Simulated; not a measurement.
Species: neutral meitnerium. Configuration: [Rn] 5f14 6d7 7s2 (a chosen configuration; the ground configuration is not known).

Method: scalar-relativistic Kohn-Sham, PBE, spin-unpolarised, spherical densities, finite nucleus; Fermi nuclear charge, rms radius 6.02 fm (estimated from 0.836 A^(1/3) + 0.57 fm); computed with a radial shooting solver on a logarithmic mesh with Libxc functionals.

Energy parts (eV):
total: -1186126.04
kinetic: 1534119.20
electron-nucleus: -3129146.89
Hartree: 426525.40
exchange-correlation: -17623.75

Orbitals (lengths in bohr, moments of r in powers of bohr):
| orbital | occ. | eigenvalue (eV) | <r^4> |
|---|---|---|---|
| 1s | 2 | -178470.2 | 7.405e-08 |
| 2s | 2 | -35843.12 | 9.188e-06 |
| 2p | 6 | -27454.37 | 0.00001057 |
| 3s | 2 | -9527.380 | 0.0003257 |
| 3p | 6 | -7279.494 | 0.0004640 |
| 3d | 10 | -5832.186 | 0.0003716 |
| 4s | 2 | -2673.116 | 0.006118 |
| 4p | 6 | -1944.802 | 0.009641 |
| 4d | 10 | -1393.598 | 0.01174 |
| 4f | 14 | -870.0468 | 0.01092 |
| 5s | 2 | -668.9930 | 0.09097 |
| 5p | 6 | -428.9179 | 0.1633 |
| 5d | 10 | -231.2546 | 0.2883 |
| 5f | 14 | -50.0111 | 0.8662 |
| 6s | 2 | -111.9989 | 1.748 |
| 6p | 6 | -50.6141 | 4.671 |
| 6d | 7 | -5.8951 | 42.72 |
| 7s | 2 | -8.0896 | 108.7 |

The highest occupied level is 6d at -5.895 eV. The density falls to 0.001 e/bohr^3 at r = 4.54 bohr. The electron density at the nucleus is 3.075e+07 e/bohr^3 (large components only).

Cost: the calculation behind this took 0.26 s (wall time) on one thread (processor not recorded).
